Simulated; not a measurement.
Ba41+, 15 electrons, occupied as [Ne] 3s2 3p3.

Calculated with a radial shooting solver on a logarithmic mesh with Libxc functionals: Dirac Kohn-Sham, revPBE, spin-unpolarised, spherical densities, finite nucleus; open shells are shared between the two j in proportion to 2j + 1; Fermi nuclear charge, rms radius 4.8378 fm.

Energy parts (hartree):
total: -6640.9241
kinetic: 7170.8458
electron-nucleus: -14552.1975
Hartree: 855.3399
exchange-correlation: -114.9123

Orbitals (lengths in bohr, moments of r in powers of bohr):
| orbital | occ. | eigenvalue (hartree) | <r> | <1/r> | <r^4> | small-component weight |
|---|---|---|---|---|---|---|
| 1s1/2 | 2 | -1461.512 | 0.02557 | 60.71 | 2.070e-06 | 4.28e-02 |
| 2s1/2 | 2 | -305.4999 | 0.1078 | 14.45 | 0.0003220 | 9.48e-03 |
| 2p1/2 | 2 | -294.0941 | 0.09061 | 14.39 | 0.0002018 | 9.46e-03 |
| 2p3/2 | 4 | -279.6899 | 0.09636 | 13.15 | 0.0002454 | 8.96e-03 |
| 3s1/2 | 2 | -119.5584 | 0.2631 | 5.799 | 0.009098 | 3.57e-03 |
| 3p1/2 | 1 | -115.3995 | 0.2496 | 5.733 | 0.007897 | 3.51e-03 |
| 3p3/2 | 2 | -111.7902 | 0.2583 | 5.409 | 0.008953 | 3.39e-03 |
| 3d3/2 | 0 | -105.8530 | 0.2239 | 5.282 | 0.005556 | 3.24e-03 |
| 3d5/2 | 0 | -104.9885 | 0.2267 | 5.199 | 0.005777 | 3.21e-03 |
| 4s1/2 | 0 | -62.91988 | 0.4936 | 3.059 | 0.1029 | 1.81e-03 |
| 4p1/2 | 0 | -61.15092 | 0.4844 | 3.026 | 0.09857 | 1.79e-03 |
| 4p3/2 | 0 | -59.76354 | 0.4961 | 2.901 | 0.1080 | 1.74e-03 |
| 4f5/2 | 0 | -55.21027 | 0.4134 | 2.738 | 0.05413 | 1.58e-03 |
| 4f7/2 | 0 | -55.07907 | 0.4150 | 2.724 | 0.05482 | 1.57e-03 |

The highest occupied level is 3p3/2 at -3042.0 eV. For comparison, the ionisation energy in NIST's Atomic Spectra Database is 3081 eV (theoretical). In exact Kohn-Sham theory the highest level is minus the ionisation energy, but local and semilocal functionals leave it too shallow, through self-interaction and a potential that decays too fast; potentials with the right tail come closer.

Beside tabulated values, note that spin-unpolarised runs miss the spin-polarisation part of the exchange energy of open shells.

Timing: the run behind this needed 0.07 s (wall time) on one thread (processor not recorded).
